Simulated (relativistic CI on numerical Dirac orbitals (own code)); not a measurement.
# Rg¹⁴⁺: q coefficients and field-shift factors

Computed by Dirac-Coulomb-Breit CI, separate exchange-only KLI orbitals for each configuration, derivatives by finite differences, unscaled Slater integrals, QED left out (own radial code, finite nucleus).

Configurations in the expansion (outside the closed core [Xe] 4f14 5d10): 5f¹¹6s²6p⁶, 5f¹³6s²6p⁴, 5f¹²6s²6p⁵, 5f¹³6p⁶, 5f¹²6s6p⁶, 5f¹³6s6p⁵, 5f¹²6s²6p⁴7s, 5f¹²6s6p⁵7s. Levels of other configurations are missing.

With x = (α/α₀)² − 1 an excitation energy changes as ω = ω₀ + qx; K = 2q/ω₀ is the relative enhancement. Terms are leading LS components, so labels can repeat. The field-shift factor is F = δν/δ⟨r²⟩ for the transition from the lowest level.

Lowest level 5f¹³6s²6p⁴ ²G°9/2.

```
             Level  ω₀ (cm⁻¹)  q (cm⁻¹)      K  F (GHz/fm²)
5f¹³6s²6p⁴ ⁴G°11/2        687      1857   5.41        -3.16
 5f¹³6s²6p⁴ ²F°7/2       5754      4559   1.58        -4.82
 5f¹³6s²6p⁴ ²D°3/2       5839      4520   1.55        -5.46
 5f¹³6s²6p⁴ ²D°5/2      12668      4913  0.776        -3.18
 5f¹³6s²6p⁴ ²F°7/2      38258      7576  0.396        -21.3
 5f¹³6s²6p⁴ ²F°5/2      46931     41120   1.75         24.8
 5f¹³6s²6p⁴ ⁴D°3/2      51957     42450   1.63         25.4
 5f¹³6s²6p⁴ ⁴D°1/2      53839     44460   1.65         22.2
 5f¹³6s²6p⁴ ²G°9/2      55740     42250   1.52         26.5
 5f¹³6s²6p⁴ ²G°7/2      58423     40310   1.38         24.7
 5f¹³6s²6p⁴ ²F°5/2      89896     46340   1.03         4.64
5f¹²6s²6p⁵ ⁴H°13/2     266236   -234000  -1.76          209
5f¹²6s²6p⁵ ⁴G°11/2     269004   -231900  -1.72          209
```

At this charge transitions that keep the count of f electrons are usually good to a few per cent. Levels and lines within the n = 5 or 6 shells can be off by up to 10 % or somewhat more, and those that change n by about 2 %, since core polarisation is missing. Levels that differ in their count of f electrons can be misplaced by several ten thousand cm⁻¹, since the correlation energy of f electrons is missing or only estimated; rates across such gaps can be off by orders of magnitude.
